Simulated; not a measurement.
Species: Cf83+. Configuration: [Ne] 3s2 3p3. Method: scalar-relativistic Kohn-Sham, r2SCAN, spin-polarised, spherical densities, finite nucleus; open shells are filled with parallel spins first (spin-orbit coupling, left out, can overturn this in heavy ions); meta-GGA in the generalised Kohn-Sham scheme; Fermi nuclear charge, rms radius 5.84 fm (estimated from 0.836 A^(1/3) + 0.57 fm); computed with a radial shooting solver on a logarithmic mesh with Libxc functionals.

Radial electron density D(r) = 4 pi r^2 rho(r):

| r (bohr) | D(r) (e/bohr) | spin D(r) |
|---|---|---|
| 0.0008769 | 26.28 | 0.00104 |
| 0.000973 | 29.86 | 0.00162 |
| 0.00108 | 33.84 | 0.00246 |
| 0.001208 | 38.62 | 0.00375 |
| 0.00134 | 43.54 | 0.00546 |
| 0.001487 | 48.92 | 0.00788 |
| 0.001663 | 55.26 | 0.0116 |
| 0.001845 | 61.65 | 0.0164 |
| 0.002048 | 68.48 | 0.0231 |
| 0.00229 | 76.30 | 0.0332 |
| 0.002541 | 83.92 | 0.0464 |
| 0.00282 | 91.78 | 0.0644 |
| 0.003154 | 100.4 | 0.0914 |
| 0.0035 | 108.3 | 0.126 |
| 0.003883 | 116.0 | 0.173 |
| 0.004343 | 123.7 | 0.242 |
| 0.004819 | 130.1 | 0.329 |
| 0.005348 | 135.6 | 0.446 |
| 0.005981 | 140.0 | 0.614 |
| 0.006637 | 142.5 | 0.821 |
| 0.007364 | 143.4 | 1.09 |
| 0.008237 | 142.4 | 1.47 |
| 0.00914 | 139.8 | 1.91 |
| 0.01014 | 135.9 | 2.47 |
| 0.01134 | 130.8 | 3.22 |
| 0.01259 | 125.8 | 4.05 |
| 0.01397 | 121.6 | 5.02 |
| 0.01562 | 118.8 | 6.20 |
| 0.01733 | 118.7 | 7.38 |
| 0.01923 | 121.8 | 8.57 |
| 0.02151 | 128.7 | 9.76 |
| 0.02387 | 138.0 | 10.6 |
| 0.02649 | 149.0 | 11.1 |
| 0.02963 | 160.7 | 11.0 |
| 0.03287 | 169.1 | 10.2 |
| 0.03648 | 172.7 | 8.65 |
| 0.0408 | 169.4 | 6.30 |
| 0.04527 | 158.8 | 3.80 |
| 0.05023 | 141.8 | 1.51 |
| 0.05618 | 118.9 | 0.0528 |
| 0.06234 | 96.91 | 0.350 |
| 0.06917 | 77.86 | 2.73 |
| 0.07737 | 63.53 | 7.65 |
| 0.08585 | 56.76 | 13.8 |
| 0.09526 | 54.93 | 20.3 |
| 0.1066 | 55.18 | 26.0 |
| 0.1182 | 54.09 | 28.5 |
| 0.1312 | 49.60 | 27.9 |
| 0.1467 | 40.71 | 23.9 |
| 0.1628 | 30.27 | 18.3 |
| 0.1807 | 19.93 | 12.4 |
| 0.2021 | 10.97 | 7.01 |
| 0.2242 | 5.426 | 3.57 |
| 0.2488 | 2.296 | 1.56 |
| 0.2783 | 0.7516 | 0.526 |
| 0.3088 | 0.2194 | 0.159 |
| 0.3426 | 0.05219 | 0.0390 |
| 0.3832 | 0.008629 | 0.00667 |
| 0.4252 | 0.001252 | 0.001000 |

D(r) has 3 maxima, at r = 0.00736, 0.0368, 0.107 bohr, and minima at 0.0165, 0.0968 bohr, inside which lie 1.90, 10.78 electrons.

The calculation behind this took 0.13 s (wall time) on one thread (processor not recorded).
